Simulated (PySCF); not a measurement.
**How methods differ on the ionisation energy of Ra(43+)**

Ra(43+) [Kr] 4d9 [4d3/2^4 4d5/2^5, M_J = 5/2] → Ra(44+) [Kr] 4d8 [4d3/2^4 4d5/2^4, M_J = 4], as a difference of total energies. Calculation: PySCF 2.14, in an even-tempered Gaussian basis (16 s from 5.5 bohr⁻², ratio 2.8; 14 p from 7.2 bohr⁻², ratio 2.8; 9 d from 7.2 bohr⁻², ratio 2.8; 3 f from 32 bohr⁻², ratio 3); the two-component X2C-1e Hamiltonian. Correlated levels: [Ar] 3d10 frozen; the 90 highest virtual spinors dropped. "Screened" scales the spin-orbit matrix elements by Boettger's factors to mimic the two-electron term; Breit and QED terms are absent.

```tsv
method	ionisation energy (eV)
GHF (spin-free)	2287.4
GMP2 (spin-free)	2287.8
GHF (screened spin-orbit)	2270.0
GMP2 (screened spin-orbit)	2270.4
```

Breit and QED terms and the two-electron picture change are absent.

The spin-free rows relax to the high-spin LS determinant and lack the spin-orbit shift.

The labels give the starting determinants; with spin-orbit coupling the two ends relaxed to ⟨J²⟩ = 8.75, ⟨L²⟩ = 6.19, ⟨S²⟩ = 0.94 and ⟨J²⟩ = 20.00, ⟨L²⟩ = 13.35, ⟨S²⟩ = 1.90.

For comparison: 2271 ± 4 eV (theoretical estimate listed by NIST; NIST Atomic Spectra Database, ionization energies).
